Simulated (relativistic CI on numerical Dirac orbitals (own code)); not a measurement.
**Sensitivity of the levels of Mt LXXXV to α and to the nuclear radius**

Computed by Dirac-Coulomb-Breit CI, separate exchange-only KLI orbitals for each configuration, derivatives by finite differences, unscaled Slater integrals, QED left out (own radial code, finite nucleus).

Configurations in the expansion (outside the closed core [Ne]): 3s2.3p6.3d7, 3s2.3p5.3d8, 3s2.3p4.3d9, 3s.3p6.3d8, 3p6.3d9, 3s.3p5.3d9, 3s2.3p6.3d6.4s, 3s2.3p6.3d6.4p. Levels of other configurations are missing.

With x = (α/α₀)² − 1 an excitation energy changes as ω = ω₀ + qx; K = 2q/ω₀ is the relative enhancement. Terms are leading LS components, so labels can repeat. The field-shift factor is F = δν/δ⟨r²⟩ for the transition from the lowest level.

Lowest level 3s2.3p6.3d7 4F_9/2.

| Level | ω₀ (cm⁻¹) | q (cm⁻¹) | F (GHz/fm²) |
| --- | --- | --- | --- |
| 3s2.3p6.3d7 2P_3/2 | 189639 | 37760 | 3.42 |
| 3s2.3p6.3d7 2D_5/2 | 302760 | 49780 | 17 |
| 3s2.3p6.3d7 4F_7/2 | 3420640 | 3.63e+06 | 791 |
| 3s2.3p6.3d7 4F_9/2 | 3484575 | 3.599e+06 | 791 |
| 3s2.3p6.3d7 4P_3/2 | 3566930 | 3.655e+06 | 798 |
| 3s2.3p6.3d7 2H_11/2 | 3584714 | 3.576e+06 | 796 |
| 3s2.3p6.3d7 4P_5/2 | 3599087 | 3.65e+06 | 797 |
| 3s2.3p6.3d7 2P_1/2 | 3604149 | 3.646e+06 | 790 |
| 3s2.3p6.3d7 2F_7/2 | 3713642 | 3.622e+06 | 799 |
| 3s2.3p6.3d7 2F_5/2 | 3762386 | 3.635e+06 | 802 |
| 3s2.3p6.3d7 2D_3/2 | 4031437 | 3.667e+06 | 819 |
| 3s2.3p6.3d7 4F_5/2 | 6925448 | 7.26e+06 | 1580 |
| 3s2.3p6.3d7 4P_3/2 | 6994577 | 7.275e+06 | 1580 |

At this charge energies of transitions that change n are usually good to better than 1 %, and those within a shell (Δn = 0) to a few per cent.

Which transition from the lowest level has the largest |K|?

3s2.3p6.3d7 4F_7/2 at 3420640 cm⁻¹, K = 2.12.
